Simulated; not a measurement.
Polarisability of the americium ion Am+, [Rn] 5f7 7s1, at imaginary frequency. All-electron calculation, scalar-relativistic Kohn-Sham, LB94 model potential, spin-polarised, spherical densities, finite nucleus; open shells are filled with parallel spins first (spin-orbit coupling, left out, can overturn this in heavy ions); Fermi nuclear charge, rms radius 5.9048 fm. Program: a radial shooting solver on a logarithmic mesh with Libxc functionals. Response by self-consistent Sternheimer equations with the Hartree and adiabatic LDA kernel, the relativistic mass of each level held fixed and spin-orbit coupling left out.

w (hartree)  alpha1(iw) (bohr^3)
0.00266                    45.21
0.0143                     45.01
0.0360                     43.88
0.0697                     40.66
0.118                      34.59
0.186                      26.71
0.280                      19.37
0.413                      13.85
0.605                      9.973
0.892                      7.057
1.35                       4.679
2.12                       2.764
3.59                       1.377
6.94                      0.5171
17.5                      0.1153

Static values: alpha1 = 45.22 bohr^3 (6.701 angstrom^3; uncoupled 81.90).

Run time: the calculation behind this took 2.5 s of wall time on one thread (processor not recorded).
